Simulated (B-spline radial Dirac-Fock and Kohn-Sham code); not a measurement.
# Electron momentum distribution of Po¹⁶⁺: Compton profiles

System: the Po¹⁶⁺ ion in the configuration [Xe] 4f14.

Model: the impulse approximation on configuration-average Dirac-Fock orbitals. Program: a radial finite-basis atomic code. pz is in atomic units of momentum; subshell profiles are per electron, for a selection of subshells; open shells are spread over both j values by their weights.

```csv
pz,J total,J 2s1/2,J 3p1/2,J 4f5/2,J 5p3/2
0,4.774,0.0304,0.0389,0.0560,0.189
0.21,4.763,0.0304,0.0389,0.0560,0.189
0.31,4.750,0.0304,0.0389,0.0560,0.189
0.44,4.726,0.0304,0.0389,0.0560,0.189
0.64,4.671,0.0303,0.0389,0.0560,0.187
0.93,4.553,0.0303,0.0389,0.0560,0.182
1.4,4.270,0.0302,0.0389,0.0560,0.161
2,3.812,0.0299,0.0389,0.0559,0.114
2.8,3.251,0.0295,0.0387,0.0557,0.0509
4.1,2.687,0.0285,0.0379,0.0533,0.0158
6,1.993,0.0265,0.0351,0.0434,0.0126
8.7,1.178,0.0228,0.0277,0.0247,0.00269
13,0.6045,0.0162,0.0137,0.00743,0.00137
18,0.3263,0.00943,0.00422,0.00167,0.000522
26,0.1450,0.00317,0.00145,0.000172,9.61e-05
38,0.05579,0.000850,0.00122,9.26e-06,7.45e-05
56,0.01911,0.000721,0.000457,< 1e-6,2.08e-05
81,0.006600,0.000447,9.99e-05,< 1e-6,3.13e-06
120,0.001922,0.000151,1.50e-05,< 1e-6,< 1e-6
```

J(0) = 4.774. The 5p3/2 subshell gives the largest part, 16 %.

Mean momentum ⟨p⟩ by subshell (a.u.): 1s1/2 94.3, 2s1/2 33.6, 2p1/2 44.0, 2p3/2 37.2, 3s1/2 16.9, 3p1/2 20.1, 3p3/2 18.1, 3d3/2 21.7, 3d5/2 21.1, 4s1/2 8.88, 4p1/2 10.0, 4p3/2 9.14, 4d3/2 10.2, 4d5/2 9.92, 4f5/2 10.6, 4f7/2 10.5, 5s1/2 4.45, 5p1/2 4.82, 5p3/2 4.49.

Values without a named source are computed, but for edge energies of neutral atoms, which are taken from tables.
